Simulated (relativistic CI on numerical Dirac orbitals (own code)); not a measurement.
## Inner-shell lines of Pa79+

Computed by Dirac-Coulomb-Breit CI, KLI orbitals optimised for each configuration, model QED (radiative potential, 1s self-energy scaled to tabulated hydrogen-like ionisation energies), unscaled Slater integrals (own radial code, finite nucleus).

CI space (outside the closed core 1s2 2s2): 2p6.3s2, 2p5.3s2.3d, 2p5.3s2.4s, 2p5.3s2.4d, 2p5.3s.3p.3d, 2p6.3s.3p, 2p5.3s.3p.4s. Levels of other configurations are missing.

The table holds the strongest lines. The upper levels have an inner-shell vacancy. Auger decay, open to those above the ionisation limit, is not computed, and radiative decays to configurations outside the model are missing too. Absolute energies can be off by a few tenths of a per cent, so close lines can change order. LS names give the leading component, which can be well under half, for lower levels too. Brackets number the levels in order of energy.

```
 E (eV)                    Upper                Lower   A (s⁻¹)  gA (s⁻¹)
14219.9   2p5.3s.3p.3d 3D_3 [83]  2p6.3s.3p 3P°_2 [4]  4.38e+15  3.07e+16
14219.9   2p5.3s.3p.3d 3D_2 [41]  2p6.3s.3p 3P°_1 [3]  6.53e+15  3.26e+16
14219.9   2p5.3s.3p.3d 3P_1 [40]  2p6.3s.3p 3P°_0 [2]  6.09e+15  1.83e+16
14223.6   2p5.3s.3p.3d 3D_1 [43]  2p6.3s.3p 3P°_1 [3]  6.15e+15  1.84e+16
14226.4   2p5.3s.3p.3d 1D_2 [93]  2p6.3s.3p 1P°_1 [5]  4.58e+15  2.29e+16
14230.2    2p5.3s2.3d 1P°_1 [27]     2p6.3s2 1S_0 [1]  6.51e+15  1.95e+16
14234.6   2p5.3s.3p.3d 1P_1 [94]  2p6.3s.3p 1P°_1 [5]  6.44e+15  1.93e+16
14236.8   2p5.3s.3p.3d 1S_0 [95]  2p6.3s.3p 1P°_1 [5]  6.63e+15  6.63e+15
14238.0   2p5.3s.3p.3d 3P_2 [88]  2p6.3s.3p 3P°_2 [4]  5.38e+15  2.69e+16
14239.9   2p5.3s.3p.3d 3P_1 [89]  2p6.3s.3p 3P°_2 [4]  3.65e+15  1.09e+16
17643.4  2p5.3s.3p.3d 3D_2 [103]  2p6.3s.3p 3P°_1 [3]  3.14e+15  1.57e+16
17646.7  2p5.3s.3p.3d 3D_1 [102]  2p6.3s.3p 3P°_0 [2]  3.04e+15  9.12e+15
17663.9  2p5.3s.3p.3d 3P_2 [141]  2p6.3s.3p 3P°_2 [4]  4.15e+15  2.07e+16
17666.4  2p5.3s.3p.3d 3P_1 [107]  2p6.3s.3p 3P°_1 [3]  3.09e+15  9.26e+15
17668.4  2p5.3s.3p.3d 5P_1 [142]  2p6.3s.3p 3P°_2 [4]  4.22e+15  1.27e+16
17669.4  2p5.3s.3p.3d 3D_1 [147]  2p6.3s.3p 1P°_1 [5]  3.99e+15  1.20e+16
17671.6    2p5.3s2.3d 3D°_1 [99]     2p6.3s2 1S_0 [1]  4.20e+15  1.26e+16
17672.5  2p5.3s.3p.3d 3F_2 [148]  2p6.3s.3p 1P°_1 [5]  4.23e+15  2.12e+16
17675.5  2p5.3s.3p.3d 3D_3 [143]  2p6.3s.3p 3P°_2 [4]  4.19e+15  2.93e+16
18613.9   2p5.3s2.4d 1P°_1 [135]     2p6.3s2 1S_0 [1]  2.39e+15  7.18e+15
```

Timing: the calculation behind this took 0.45 s on one thread (processor not recorded).
